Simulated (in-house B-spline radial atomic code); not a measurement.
Configurations of the protactinium ion Pa⁺, with energies counted from [Rn] 5f2 7s2. All numbers are computed (Dirac-Hartree-Fock, average of configuration; Fermi nucleus of rms radius 5.69952 fm) with an all-electron radial atomic-structure program (B-spline basis), not measured. Energies include first-order Breit, QED and recoil terms.

Occupations are held fixed; configurations that lie above the ionisation limit could autoionise.

```
                      configuration  E - E(ref) (eV)  highest orbital  its <r> (bohr)
                   [Rn] 5f2 6d1 7s1           0.6556            6d5/2           3.084
                   [Rn] 5f1 7s2 9d1           11.041            9d5/2           21.75
                  [Rn] 5f1 7s2 11s1           11.422           11s1/2           29.32
                  [Rn] 5f1 7s2 10g1           12.275           10g7/2           69.74
 [Xe] 4f14 5d10 5f2 6s2 6p5 7s2 8d1           31.909            8d5/2           14.21
[Xe] 4f14 5d10 5f2 6s2 6p5 7s2 10s1           32.583           10s1/2           20.75
 [Xe] 4f14 5d10 5f2 6s2 6p5 7s2 8g1           33.713            8g7/2           42.79
      [Xe] 4f14 5d9 5f3 6s2 6p6 7s2           95.216            7s1/2           3.919
 [Xe] 4f14 5d9 5f2 6s2 6p6 7s2 11p1           107.98           11p3/2           33.53
```

Problem. Order these further configurations by energy, lowest first.
A. [Rn] 5f1 7s2 7g1
B. [Xe] 4f14 5d10 5f2 6s2 6p5 7s2 10g1
C. [Xe] 4f14 5d9 5f2 6s2 6p6 7s2 8p1
D. [Rn] 5f2 7s1 10d1
E. [Rn] 5f1 7s2 9p1

Solution. D (9.7603 eV), E (10.319 eV), A (11.707 eV), B (34.02 eV), C (105.06 eV).

Problem. How far above the reference does [Xe] 4f14 5d10 5f2 6s2 6p5 7s2 8s1 lie?

Solution. 29.209 eV; its least bound orbital is 8s1/2 with <r> = 7.936 bohr.

Problem. How far above the reference does [Rn] 5f2 5g1 7s1 lie?

Solution. 8.8237 eV; its least bound orbital is 5g7/2 with <r> = 13.7 bohr.

Problem. How far above the reference does [Rn] 5f1 7s2 8p1 lie?

Solution. 8.6904 eV; its least bound orbital is 8p3/2 with <r> = 9.969 bohr.

Run times: 20 timed runs behind this took 2 to 12 s of wall time each (median 4.5 s), on one thread (processor not recorded).
